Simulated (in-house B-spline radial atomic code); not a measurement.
Sg VII (Sg6+): [Rn] 5f13 7g1 (an excited or competing configuration)

All numbers are computed (Dirac-Hartree-Fock, average of configuration; Fermi nucleus of rms radius 5.96664 fm) with a B-spline radial code for spherical atoms, not measured.

Effective charges: Z_r = [3n² - l(l+1)]/(2<r>) from the radius, Z_e = n√(-2ε) from the energy, and Slater's rules. Values are occupation-weighted means over j. An effective charge above Z reflects the relativistic contraction of the inner shells.

| shell | electrons | ε (eV) | <r> (bohr) | Z_r | Z_e | Slater |
| --- | --- | --- | --- | --- | --- | --- |
| 1s | 2 | -166180 | 0.01088 | 137.90 | 110.52 | 105.70 |
| 2s | 2 | -33177 | 0.04469 | 134.26 | 98.76 | 101.85 |
| 2p | 6 | -26839 | 0.04349 | 114.97 | 88.83 | 101.85 |
| 3s | 2 | -8910.6 | 0.1175 | 114.88 | 76.77 | 94.75 |
| 3p | 6 | -7157.4 | 0.1239 | 100.86 | 68.81 | 94.75 |
| 3d | 10 | -5584.1 | 0.116 | 90.49 | 60.78 | 84.85 |
| 4s | 2 | -2576.1 | 0.2527 | 94.97 | 55.04 | 78.25 |
| 4p | 6 | -1990.7 | 0.2755 | 83.48 | 48.38 | 78.25 |
| 4d | 10 | -1404.5 | 0.288 | 72.92 | 40.64 | 66.85 |
| 4f | 14 | -891.54 | 0.2763 | 65.15 | 32.38 | 55.45 |
| 5s | 2 | -712.07 | 0.5097 | 73.57 | 36.17 | 48.35 |
| 5p | 6 | -516.1 | 0.5752 | 63.46 | 30.79 | 48.35 |
| 5d | 10 | -308.35 | 0.6633 | 52.01 | 23.80 | 34.85 |
| 6s | 2 | -189.96 | 1.069 | 50.50 | 22.42 | 17.20 |
| 6p | 6 | -133.13 | 1.273 | 41.63 | 18.77 | 17.20 |
| 5f | 13 | -128 | 0.83 | 37.95 | 15.34 | 23.80 |
| 7g | 1 | -14.001 | 8.633 | 7.36 | 7.10 | - |

The least bound orbital is 7g7/2 at -13.99 eV, and it is also the most diffuse (<r> = 8.641 bohr).

Spin-orbit splittings of the orbital energies (j = l + 1/2 above j = l - 1/2 when positive): 2p 7977 eV, 3p 1919 eV, 3d 347.7 eV, 4p 539.9 eV, 4d 92.51 eV, 4f 26.22 eV, 5p 146 eV, 5d 21.87 eV, 6p 30.83 eV, 5f 4.006 eV, 7g -0.01619 eV.

For the 1s electron the small component carries 17.9 % of the norm, the zero-frequency Breit interaction raises the level by 852.5 eV, self-energy by 643.8 eV, and vacuum polarisation lowers it by 203 eV.

Run time: the run behind this took 2.1 s (wall time) on one thread (processor not recorded).
